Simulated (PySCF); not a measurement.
Geometry (Å), X unknown:
```csv
atom,x,y,z
X1,-0.02,-0.02,-0.02
N2,-0.01,0.00,2.12
N3,-0.01,0.00,3.23
C4,-0.01,-0.03,-2.03
O5,-0.02,-0.04,-3.18
N6,2.12,0.01,0.04
N7,3.23,0.03,0.06
C8,-2.03,-0.05,-0.06
O9,-3.17,-0.07,-0.09
N10,0.01,2.11,0.03
N11,0.01,3.22,0.05
C12,-0.03,-2.03,-0.05
O13,-0.04,-3.18,-0.08
```

Total charge 0, multiplicity 1, PBE0-D3(BJ)/def2-SVP geometry.

GIAO shieldings of the other atoms, PBE0, x2c-TZVPall-2c with free s on X and pcSseg-1 elsewhere, two-component X2C with screened spin–orbit coupling, gas phase (PySCF).

```
    atoms  spin-free (ppm)  with spin–orbit (ppm)
O5/O9/O13            -79.8                  -80.1
N2/N6/N10            -76.4                  -63.0
N3/N7/N11           -118.8                 -119.3
C4/C8/C12            -31.1                  -24.4
```

The difference holds spin–orbit coupling.

Q: What is X, and roughly what is its own shielding with spin–orbit coupling?

A: X is tungsten (W); σ = 7139 ppm at X1. The compound is fac-W(N2)3(CO)3, C3N6O3W.

Timing: of two timed runs behind this (inputs of 13 atoms), the shorter took 4.5 min of wall time and the longer 19 min, on one thread of Arm Neoverse V1. The hosts were shared, so the times are rough.
